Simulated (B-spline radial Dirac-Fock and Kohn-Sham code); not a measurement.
# Two-hole binding energies of Np²⁺

System: Np²⁺ in the configuration 1s2 2s2 2p6 3s2 3p6 3d10 4s2 4p6 4d10 4f14 5s2 5p6 5d10 5f5 6s2 6p6.

The computed values come from a radial atomic solver: Dirac-Fock energy differences between relaxed states, corrected for Breit and QED terms. U is the two-hole binding energy less the two single-hole energies, the effective repulsion of the holes after relaxation. Each two-hole energy is an average over J within one jj subconfiguration.

| holes | E(a) (eV) | E(b) (eV) | E(ab) (eV) | U (eV) |
| --- | --- | --- | --- | --- |
| 1s⁻² | 118679.4 | 118679.4 | 239424.4 | 2065.7 |
| 1s⁻¹ 2p1/2⁻¹ | 118679.4 | 21615.7 | 140931.6 | 636.5 |
| 1s⁻¹ 3p1/2⁻¹ | 118679.4 | 5386.9 | 124258.3 | 192.0 |
| 1s⁻¹ 3d3/2⁻¹ | 118679.4 | 3866.9 | ? | ? |
| 2s⁻¹ 3p3/2⁻¹ | 22447.9 | 4456.7 | 27025.8 | 121.2 |
| 2p1/2⁻¹ 3d3/2⁻¹ | 21615.7 | 3866.9 | 25620.3 | 137.8 |
| 2p3/2⁻¹ 3s⁻¹ | 17624.6 | 5762.8 | 23514.8 | 127.4 |
| 2p3/2⁻¹ 3p1/2⁻¹ | 17624.6 | 5386.9 | 23152.2 | 140.7 |
| 3p1/2⁻² | 5386.9 | 5386.9 | 10879.4 | 105.6 |
| 3d5/2⁻² | 3681.7 | 3681.7 | 7462.2 | 98.8 |
| 4d3/2⁻¹ 4d5/2⁻¹ | 834.8 | 789.7 | 1661.6 | 37.2 |
| 4d5/2⁻² | 789.7 | 789.7 | 1615.6 | 36.3 |
| 4f5/2⁻¹ 4f7/2⁻¹ | 430.3 | 418.9 | 888.0 | 38.8 |
| 5p1/2⁻² | 289.5 | 289.5 | 601.2 | 22.2 |

Question: Give the missing two-hole energy and U.

Answer: E(ab) = 122689.5 eV and U = 143.3 eV.
